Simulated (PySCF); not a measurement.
2H-pyran-2-one, C₅H₄O₂.
Atom-mapped SMILES: `[O:1]=[c:2]1[cH:3][cH:4][cH:5][cH:6][o:7]1` (hydrogens: H8 on C3; H9 on C4; H10 on C5; H11 on C6)

The closed-shell ground state was solved at several levels (PySCF, density fitting, gas phase, non-relativistic). Geometry: GFN2-xTB; no solvent, vibrations or thermal averaging.

| level | basis functions | HOMO (eV) | LUMO (eV) | gap (eV) | dipole (D) |
| --- | --- | --- | --- | --- | --- |
| PBE0/pcSseg-1 | 139 | -7.09 | -1.86 | 5.23 | 4.78 |
| CAM-B3LYP/def2-SVPD | 178 | -8.35 | -0.83 | 7.52 | 4.98 |

(1) What might B3LYP/pcJ-1 (229 basis functions) give for the same quantities?

(2) Over all these levels, which gives the widest orbital gap and which the narrowest?

(3) How far do the dipole and the HOMO energy spread over the levels?

Results:

(1) HOMO -6.86 eV, LUMO -2.04 eV, gap 4.82 eV, dipole 4.81 D.

(2) CAM-B3LYP/def2-SVPD (range-separated hybrid) has the widest, 7.52 eV, and B3LYP/pcJ-1 (global hybrid, 20 % exact exchange) the narrowest, 4.82 eV. Functional and basis both differ between the two, so the spread mixes both effects.

(3) The dipole runs from 4.78 to 4.98 D (mean 4.86 D) and the HOMO from -8.35 to -6.86 eV.

Wall time of the runs with 11 atoms in the input: PBE0/pcSseg-1 NMR shielding, 9.2 s; B3LYP/pcJ-1 indirect spin-spin coupling, 19 s; TDDFT CAM-B3LYP/def2-SVPD, 24 s. They ran on one thread (processor not recorded). The times give a sense of scale, and aren't a controlled comparison.
